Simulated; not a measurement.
Reactions of `CB(Cl)[SiH2]O`.

Calculated with an electronic-structure code (gas phase, PBE0-D4/def2-TZVP geometries, no zero-point term in ΔE). CCSD(T)/CBS adds triple-zeta CCSD(T) − MP2 to the extrapolated MP2 energy (def2 sets, frozen cores). This one scheme is used for every species. For Br, Se outer-core shells are correlated without core-valence functions, which leaves a few kJ/mol of doubt a bond. Scalar relativity is left out up to krypton. One conformer a species, not always the lowest.

```tsv
reaction	CCSD/CBS(def2) (eV)
`CB(Cl)[SiH2]O` + `OCS` → `O[SiH2]OCS` + `CBCl`	-1.56
`CB(Cl)[SiH2]O` + H₂Se → `O[SiH2][SeH]` + `CBCl`	-0.99
`CB(Cl)[SiH2]O` + CH₃NH₂ → `CNB(C)Cl` + `O[SiH3]`	-1.71
`CB(Cl)[SiH2]O` + `CC(=O)O` → `CB(Cl)OC(C)=O` + `O[SiH3]`	-1.30
`CB(Cl)[SiH2]O` + HBr → `CB(Cl)Br` + `O[SiH3]`	-1.07
`CB(Cl)[SiH2]O` + `N[SiH2][SiH3]` → `O[SiH2]N[SiH2][SiH3]` + `CBCl`	-1.11
`CB(Cl)[SiH2]O` + `[AlH3]` → `O[SiH2][AlH2]` + `CBCl`	-0.19
`CB(Cl)[SiH2]O` + H₂ → `CBCl` + `O[SiH3]`	-0.50
`CB(Cl)[SiH2]O` + `OC=S` → `O[SiH2]OC=S` + `CBCl`	-1.37
```

Problem. Give the CCSD(T)/CBS values in the same order. (Estimate.)

Solution. The program gave: -1.55, -0.98, -1.70, -1.29, -1.08, -1.10, -0.18, -0.44, -1.34 eV.

Largest T1 diagnostic: 0.018, for `OC=S`.

Wall-clock times of runs on species here: PBE0-D4/def2-TZVP vibrational analysis (15 runs), 0.15 s to 3.1 min each. They ran on 2 to 4 threads of various AMD EPYC, Arm Neoverse and Intel Xeon processors (where recorded). Some shared hosts; development build.
